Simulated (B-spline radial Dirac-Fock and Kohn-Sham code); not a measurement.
**Total conversion coefficients at 500 keV, Tm to Rn**

These are calculated numbers from an atomic code on a B-spline grid; the model is a Dirac-Hartree-Slater potential of the neutral atom with a Latter tail (no hole, which puts coefficients of high multipoles low close above an edge), finite nucleus with surface currents. Subshells within 1 keV of threshold and pair formation are left out.

```csv
Z,element,E4,E5,M1,M2,M4
69,Tm,0.156,0.495,0.0380,0.120,0.867
70,Yb,0.165,0.527,0.0411,0.129,0.927
71,Lu,0.174,0.561,0.0445,0.139,0.991
72,Hf,0.184,0.598,0.0483,0.150,1.06
73,Ta,0.195,0.637,0.0523,0.162,1.13
74,W,0.207,0.680,0.0567,0.175,1.21
75,Re,0.220,0.726,0.0615,0.188,1.29
76,Os,0.233,0.775,0.0667,0.203,1.38
77,Ir,0.248,0.829,0.0723,0.219,1.47
78,Pt,0.263,0.886,0.0784,0.236,1.57
79,Au,0.280,0.948,0.0851,0.254,1.68
80,Hg,0.298,1.01,0.0923,0.274,1.79
81,Tl,0.318,1.09,0.100,0.295,1.91
82,Pb,0.339,1.16,0.109,0.318,2.03
83,Bi,0.362,1.25,0.118,0.343,2.17
84,Po,0.387,1.34,0.128,0.369,2.31
85,At,0.414,1.44,0.140,0.398,2.46
86,Rn,0.442,1.54,0.151,0.428,2.62
```
